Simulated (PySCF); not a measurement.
## Correlation energy of Ni⁻ (nickel, charge -1)

[Ar] 3d9 4s2, 2D determinant. Computed with PySCF 2.14 in def2-TZVPPD, with no relativity, point nucleus. Frozen: [Ne]; 19 electrons correlated.

| level | correlation energy (mhartree) |
| --- | --- |
| CCSD | -715.04 |
| (T) | -26.44 |
| CCSD(T) | -741.48 |

Diagnostics: T1 = 0.026, D1 = 0.0712, largest double amplitude 0.093.

Cost of the coupled-cluster step: roughly 21 core-seconds, for 19 correlated electrons.

Iterations:

```
CC2 = 0
CCSD nocc = (np.int64(10), np.int64(9)), nmo = (62, 62)
frozen orbitals [[0, 1, 2, 3, 4], [0, 1, 2, 3, 4]]
max_cycle = 100
direct = 0
conv_tol = 1e-08
conv_tol_normt = 1e-06
diis_space = 8
diis_start_cycle = 0
Init t2, MP2 energy = -0.790728530167514
Init E_corr(UCCSD) = -0.790728530172831
cycle = 1  E_corr(UCCSD) = -0.661070752051627  dE = 0.129657778  norm(t1,t2) = 0.207578
cycle = 2  E_corr(UCCSD) = -0.734154006963938  dE = -0.0730832549  norm(t1,t2) = 0.142058
cycle = 3  E_corr(UCCSD) = -0.715339115388573  dE = 0.0188148916  norm(t1,t2) = 0.132458
cycle = 4  E_corr(UCCSD) = -0.712137727516736  dE = 0.00320138787  norm(t1,t2) = 0.0197097
cycle = 5  E_corr(UCCSD) = -0.714763863366382  dE = -0.00262613585  norm(t1,t2) = 0.00624387
cycle = 6  E_corr(UCCSD) = -0.715165853965136  dE = -0.000401990599  norm(t1,t2) = 0.00189024
cycle = 7  E_corr(UCCSD) = -0.715116081833802  dE = 4.97721313e-05  norm(t1,t2) = 0.00118896
cycle = 8  E_corr(UCCSD) = -0.71503676296436  dE = 7.93188694e-05  norm(t1,t2) = 0.000670845
cycle = 9  E_corr(UCCSD) = -0.715022005182105  dE = 1.47577823e-05  norm(t1,t2) = 0.00021641
cycle = 10  E_corr(UCCSD) = -0.71503963084752  dE = -1.76256654e-05  norm(t1,t2) = 0.000129254
cycle = 11  E_corr(UCCSD) = -0.715035865235161  dE = 3.76561236e-06  norm(t1,t2) = 4.7858e-05
cycle = 12  E_corr(UCCSD) = -0.715039615492477  dE = -3.75025732e-06  norm(t1,t2) = 2.31622e-05
cycle = 13  E_corr(UCCSD) = -0.715039581207759  dE = 3.42847176e-08  norm(t1,t2) = 9.00158e-06
cycle = 14  E_corr(UCCSD) = -0.715039255252635  dE = 3.25955124e-07  norm(t1,t2) = 5.26608e-06
cycle = 15  E_corr(UCCSD) = -0.715039414925664  dE = -1.59673029e-07  norm(t1,t2) = 2.51484e-06
cycle = 16  E_corr(UCCSD) = -0.715039382892505  dE = 3.20331596e-08  norm(t1,t2) = 1.27213e-06
cycle = 17  E_corr(UCCSD) = -0.71503932877259  dE = 5.41199144e-08  norm(t1,t2) = 7.12321e-07
cycle = 18  E_corr(UCCSD) = -0.715039358264957  dE = -2.94923665e-08  norm(t1,t2) = 3.17853e-07
cycle = 19  E_corr(UCCSD) = -0.715039340165688  dE = 1.80992691e-08  norm(t1,t2) = 1.88422e-07
cycle = 20  E_corr(UCCSD) = -0.715039337507033  dE = 2.65865419e-09  norm(t1,t2) = 6.18444e-08
UCCSD converged
E(UCCSD) = -1507.493891479011  E_corr = -0.7150393375070334
UCCSD(T) correction = -0.0264376623848423
```

This basis was not built for core-valence correlation, so the inner-shell part is incomplete.
